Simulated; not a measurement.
# Relative stability

The two ends of one reaction step of CH4Cl4Si, closed shell (PBE0-D4/def2-TZVP).

A:

Si1  (0.033, 0.688, -0.835)
Cl2  (-2.109, -1.455, 1.993)
Cl3  (1.002, 1.516, -2.423)
Cl4  (-1.069, 2.130, 0.084)
Cl5  (-1.275, -0.713, -1.580)
H6  (-2.149, -1.301, 0.718)
C7  (1.213, -0.098, 0.333)
H8  (0.667, -0.539, 1.171)
H9  (1.780, -0.879, -0.177)
H10  (1.908, 0.652, 0.717)
(Å)

B:

Si1  (-1.753, 0.702, -1.365)
Cl2  (-1.992, -0.768, 0.002)
Cl3  (0.213, 0.944, -1.764)
Cl4  (-2.510, 2.429, -0.636)
Cl5  (-2.728, 0.203, -3.064)
H6  (0.792, -0.543, 1.851)
C7  (1.755, -0.702, 1.366)
H8  (2.432, -1.204, 2.057)
H9  (1.615, -1.319, 0.479)
H10  (2.177, 0.259, 1.075)
(Å)

Basis: def2-TZVPP; cores frozen in the correlated methods. B3LYP uses VWN-RPA correlation.

Q: Which structure is lower at CCSD(T), and by how much? (An estimate is asked for; the value comes from the calculation.)

A: By the calculation: B, by 0.697 eV (electronic energy, against the other). By their contacts, A is a complex of CH₃Cl₃Si ([CH3][Si]([Cl])([Cl])[Cl]) + HCl and B is a complex of SiCl₄ ([Cl][Si]([Cl])([Cl])[Cl]) + CH₄.

All methods give the same order:

| method | E(B) − E(A) (eV) |
| --- | --- |
| SPW92 | -0.595 |
| PBE-D4 | -0.698 |
| BLYP-D4 | -0.717 |
| r2SCAN-D4 | -0.751 |
| B97M-V | -0.770 |
| PBE0-D4 | -0.710 |
| B3LYP-D4 | -0.728 |
| r2SCAN0-D4 | -0.748 |
| BHLYP-D4 | -0.756 |
| CAM-B3LYP-D4 | -0.711 |
| wB97X-V | -0.723 |
| wB97M-V | -0.727 |
| B2PLYP | -0.761 |
| PBE-QIDH | -0.742 |
| RPA on PBE | -0.695 |
| HF | -0.838 |
| MP2 | -0.741 |
| CCSD | -0.705 |
| CCSD(T) | -0.697 |

No T1 diagnostic of these runs exceeds 0.009.

Labels in which every atom is bracketed show which atoms are joined, not bond orders.

For scale, one of the runs: CCSD(T)/def2-TZVPP, 297 basis functions, launched by `dft run in.yaml --threads 8 --pin off --events-out ev --progress --plain --max-ram 19148MiB`. Time: 9.3 min of wall clock on 8 CPU threads of an AMD EPYC; the host was shared. Peak host memory: 8.9 GiB.
